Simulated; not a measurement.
`COB(O)Br` + NH₃ → `COB(N)Br` + H₂O  (ligand exchange at a B–O bond)

Program: an electronic-structure code. Geometries: PBE0-D4/def2-TZVP. ΔE: electronic, gas phase. CCSD(T)/CBS is the MP2 limit (def2-TZVPP, def2-QZVPP) plus CCSD(T) − MP2 in def2-TZVPP, frozen cores. This one scheme is used for every species. Functionals use def2-TZVPP. For Br outer-core shells are correlated without core-valence functions, which leaves a few kJ/mol of doubt a bond. Scalar relativity is left out up to krypton. Each species was taken in one conformer, which may not be the lowest.

(1) Is it downhill or uphill in electronic energy at CCSD(T)/CBS, and by how much? (Best estimate.)

(2) What do these levels give: PBE-D4, r2SCAN-D4, ωB97X-V, r2SCAN, PBE0, MP2/def2-TZVPP, SCS-MP2/def2-TZVPP, CCSD/def2-TZVPP, MP2/def2-QZVPP, SCS-MP2/def2-QZVPP, HF/CBS(def2), CCSD/CBS(def2)? (An estimate is asked.)

Largest T1 diagnostic among the species: 0.011.

## Answers

(1) Computed: Uphill: ΔE = +3.6 kcal/mol.

(2) The program gave: PBE-D4 4.1, r2SCAN-D4 4.9, ωB97X-V 4.3, r2SCAN 5.0, PBE0 4.1, MP2/def2-TZVPP 3.9, SCS-MP2/def2-TZVPP 4.3, CCSD/def2-TZVPP 4.3, MP2/def2-QZVPP 3.4, SCS-MP2/def2-QZVPP 3.9, HF/CBS(def2) 5.2, CCSD/CBS(def2) 3.6 kcal/mol.

In def2-TZVPP, CCSD(T) changes the Hartree–Fock value by −0.9 kcal/mol (the triples alone add +0.0 kcal/mol) and MP2 changes it by −1.4 kcal/mol.

Wall times of runs on species here (3 to 10 atoms): PBE0-D4/def2-TZVPP single point (4 runs), 0.2 to 4.9 s each on 2 to 4 threads; PBE0-D4/def2-TZVP relaxation (4 runs), 0.8 to 95 s each on 2 to 4 threads, plus one NVIDIA H100 GPU for one of the runs. They ran on AMD EPYC 7R13 or Arm Neoverse V1 (where recorded). Some hosts and some GPUs were shared with other jobs. The program was a development build.
